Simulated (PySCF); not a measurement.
Geometry (Å), X unknown:
```csv
atom,x,y,z
X1,-0.01,0.00,0.00
N2,0.01,-0.02,2.08
N3,0.03,-0.02,3.19
N4,0.04,0.01,-2.07
N5,0.08,0.01,-3.18
N6,2.13,0.00,0.02
N7,3.24,0.00,0.03
C8,-2.02,-0.01,-0.02
O9,-3.17,-0.01,-0.03
C10,-0.05,2.06,0.01
O11,-0.10,3.20,0.02
C12,-0.04,-2.07,-0.01
O13,-0.09,-3.21,-0.01
```

Total charge 0, multiplicity 1, PBE0-D3(BJ)/def2-SVP geometry.

GIAO shieldings of the other atoms, PBE0, x2c-TZVPall-2c with free s on X and pcSseg-1 elsewhere, two-component X2C with screened spin–orbit coupling, gas phase (PySCF).

```csv
atoms,spin-free (ppm),with spin–orbit (ppm)
O9,-80.7,-81.1
O11/O13,-78.4,-79.3
N2/N4,-82.0,-59.6
N3/N5,-127.1,-126.9
N6,-76.7,-61.5
N7,-121.9,-122.3
C8,-31.6,-23.7
C10/C12,-25.0,-21.9
```

The difference holds spin–orbit coupling.

Q: What is X, and roughly what is its own shielding with spin–orbit coupling?

A: X is tungsten (W); σ = 6998 ppm at X1. The compound is mer-W(N2)3(CO)3 (SMILES N#[N]->[W](<-[C-]#[O+])(<-[C-]#[O+])(<-[C-]#[O+])(<-[N]#N)<-[N]#N).

Of two timed runs behind this (inputs of 13 atoms), the shorter needed 4 min of wall time and the longer 15 min, on one thread of Intel Xeon Platinum 8488C. The hosts were shared with other jobs, which can slow a run.
